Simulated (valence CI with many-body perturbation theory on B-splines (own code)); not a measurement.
**Level structure of Sg24+**

Computed by valence CI with perturbative core correlation (CI+MBPT): four valence electrons over a frozen Dirac-Fock core [Xe] 4f14 5d10, radial functions for each j: 7 s, 7 p, 7 d, 7 f, 4 g, 2 h, with the one-electron correlation potential Σ1, the two-electron term Σ2, the three-electron term Σ3, Breit, model QED; selected CI, second order for the rest, scaled by the run's own slope (own B-spline code, finite nucleus).

No measured spectrum was set against this ion. As an estimate, terms of the open shell hold to a few per cent of their energy, and close levels can change places; configurations with another count of f electrons can be misplaced by thousands of cm⁻¹. The start configuration was taken from a lighter ion of the sequence.

Levels 1 to 45 of 198, with energies above the lowest level, (5f5/2^2 6s^2) J=4. "Leading %" is the weight of the configuration and term that name the level; weights of strongly mixed levels are sums over their largest components and can fall short. In the jj column 3d3/2^4 stands for four electrons in 3d with j = 3/2. Lifetimes count E1, E2, E3, M1 and M2 decay at the calculated energies, and are blank where another channel may lead or the interval is too uncertain; long ones can be off by a factor of two.

| No. | Configuration | Term | J | E (cm⁻¹) | Leading % | g | Lifetime | Leading jj |
| --- | --- | --- | --- | --- | --- | --- | --- | --- |
| 1 | 5f²6s² | ³H | 4 | 0.0 | 81 | 0.838 |  | 5f5/2^2 6s^2 (98 %) |
| 2 | 5f²6s² | ³F | 2 | 13046 | 72 | 0.768 | 644 s | 5f5/2^2 6s^2 (95 %) |
| 3 | 5f³6s | ⁵I° | 4 | 37743 | 72 | 0.661 | 252 μs | 5f5/2^3 6s (91 %) |
| 4 | 5f²6s² | ³H | 5 | 42176 | 99 | 1.031 | 615 μs | 5f5/2 5f7/2 6s^2 (99 %) |
| 5 | 5f³6s | ⁵I° | 5 | 48544 | 46 | 0.940 | 436 μs | 5f5/2^3 6s (86 %) |
| 6 | 5f²6s² | ³P | 0 | 49275 | 78 |  | 1.03 s | 5f5/2^2 6s^2 (92 %) |
| 7 | 5f²6s² | ¹G | 4 | 49845 | 43 | 1.069 | 1.65 ms | 5f5/2 5f7/2 6s^2 (98 %) |
| 8 | 5f²6s² | ³F | 3 | 49948 | 99 | 1.081 | 993 μs | 5f5/2 5f7/2 6s^2 (99 %) |
| 9 | 5f³6s | ⁵F° | 1 | 63053 | 51 | 0.338 | 13.0 μs | 5f5/2^3 6s (89 %) |
| 10 | 5f²6s² | ³H | 6 | 65928 | 54 | 1.088 | 5.33 ms | 5f5/2 5f7/2 6s^2 (81 %) |
| 11 | 5f³6s | ⁵F° | 2 | 67642 | 30 | 1.158 | 15.4 μs | 5f5/2^3 6s (88 %) |
| 12 | 5f²6s² | ³P | 2 | 69002 | 47 | 1.167 | 938 μs | 5f5/2 5f7/2 6s^2 (93 %) |
| 13 | 5f³6s | ⁵G° | 2 | 76452 | 61 | 0.532 | 736 μs | 5f5/2^3 6s (86 %) |
| 14 | 5f²6s² | ³P | 1 | 78243 | 98 | 1.499 | 1.24 ms | 5f5/2 5f7/2 6s^2 (98 %) |
| 15 | 5f³6s | ⁵I° | 6 | 79449 | 79 | 1.070 | 435 μs | 5f5/2^2 5f7/2 6s (91 %) |
| 16 | 5f³6s | ⁵G° | 3 | 82673 | 33 | 1.053 | 33.7 μs | 5f5/2^3 6s (79 %) |
| 17 | 5f³6s | ⁵I° | 5 | 83596 | 46 | 0.955 | 138 μs | 5f5/2^2 5f7/2 6s (83 %) |
| 18 | 5f³6s | ³G° | 4 | 93401 | 32 | 0.976 | 26.1 μs | 5f5/2^2 5f7/2 6s (91 %) |
| 19 | 5f³6s | ⁵F° | 2 | 95512 | 37 | 1.395 | 35.9 μs | 5f5/2^2 5f7/2 6s (94 %) |
| 20 | 5f²6s² | ³F | 4 | 95604 | 57 | 1.136 | 400 μs | 5f7/2^2 6s^2 (99 %) |
| 21 | 5f³6s | ⁵F° | 3 | 96487 | 51 | 1.096 | 28.6 μs | 5f5/2^2 5f7/2 6s (95 %) |
| 22 | 5f²6s² | ¹I | 6 | 97251 | 54 | 1.074 | 491 μs | 5f7/2^2 6s^2 (81 %) |
| 23 | 5f³6s | ⁵I° | 7 | 97979 | 60 | 1.120 | 1.34 ms | 5f5/2^2 5f7/2 6s (72 %) |
| 24 | 5f³6s | ³I° | 5 | 98563 | 43 | 1.062 | 38.5 μs | 5f5/2^2 5f7/2 6s (99 %) |
| 25 | 5f³6s | ⁵F° | 1 | 106510 | 30 | 1.022 | 6.40 μs | 5f5/2^2 5f7/2 6s (90 %) |
| 26 | 5f³6s | ³K° | 6 | 106570 | 56 | 0.937 | 69.2 μs | 5f5/2^2 5f7/2 6s (96 %) |
| 27 | 5f³6s | ⁵F° | 4 | 106580 | 45 | 1.163 | 13.6 μs | 5f5/2^2 5f7/2 6s (84 %) |
| 28 | 5f³6s | ³F° | 2 | 108140 | 27 | 1.124 | 5.72 μs | 5f5/2^2 5f7/2 6s (85 %) |
| 29 | 5f³6s | ⁵G° | 4 | 110150 | 58 | 1.096 | 35.4 μs | 5f5/2^2 5f7/2 6s (89 %) |
| 30 | 5f³6s | ³G° | 3 | 110470 | 46 | 1.007 | 20.9 μs | 5f5/2^2 5f7/2 6s (88 %) |
| 31 | 5f³6s | ³K° | 8 | 110900 | 42 | 1.143 | 19.9 ms | 5f5/2^2 5f7/2 6s (73 %) |
| 32 | 5f³6s | ⁵D° | 0 | 114870 | 68 |  | 208 μs | 5f5/2^2 5f7/2 6s (100 %) |
| 33 | 5f³6s | ⁵G° | 3 | 115720 | 22 | 1.075 | 10.6 μs | 5f5/2^2 5f7/2 6s (87 %) |
| 34 | 5f²6s² | ³P | 2 | 116420 | 49 | 1.225 | 247 μs | 5f7/2^2 6s^2 (96 %) |
| 35 | 5f³6s | ⁵D° | 2 | 119220 | 45 | 1.144 | 11.2 μs | 5f5/2^2 5f7/2 6s (98 %) |
| 36 | 5f³6s | ³L° | 7 | 119370 | 49 | 0.961 | 244 μs | 5f5/2^2 5f7/2 6s (93 %) |
| 37 | 5f³6s | ⁵G° | 5 | 120640 | 29 | 1.151 | 4.98 μs | 5f5/2^2 5f7/2 6s (74 %) |
| 38 | 5f³6s | ⁵D° | 1 | 120850 | 42 | 1.313 | 11.5 μs | 5f5/2^2 5f7/2 6s (97 %) |
| 39 | 5f⁴ | ⁵I | 4 | 120950 | 53 | 0.729 | 60.2 μs | 5f5/2^4 (86 %) |
| 40 | 5f³6s | ³H° | 6 | 121010 | 39 | 1.156 | 6.73 μs | 5f5/2^2 5f7/2 6s (83 %) |
| 41 | 5f³6s | ³G° | 3 | 125910 | 50 | 1.026 | 8.27 μs | 5f5/2^2 5f7/2 6s (96 %) |
| 42 | 5f³6s | ³I° | 5 | 129350 | 41 | 1.024 | 6.05 μs | 5f5/2^2 5f7/2 6s (80 %) |
| 43 | 5f³6s | ³D° | 1 | 130000 | 59 | 0.808 | 1.30 μs | 5f5/2^2 5f7/2 6s (87 %) |
| 44 | 5f³6s | ³D° | 2 | 130810 | 32 | 1.024 | 11.7 μs | 5f5/2^2 5f7/2 6s (72 %) |
| 45 | 5f³6s | ⁵I° | 7 | 131180 | 33 | 1.077 | 42.8 μs | 5f5/2 5f7/2^2 6s (67 %) |

Where two levels of one J and parity lie close, their mixing, g and order are uncertain.

The ionisation energy to 5f6s² ²F°5/2 of the next ion comes out as 584.98 eV. All 198 levels together are meant to be complete up to 323590 cm⁻¹.

Timing: the run behind this took 4.5 min (wall time) on one thread of Intel Xeon at 2.3 GHz. The host was shared with other jobs.
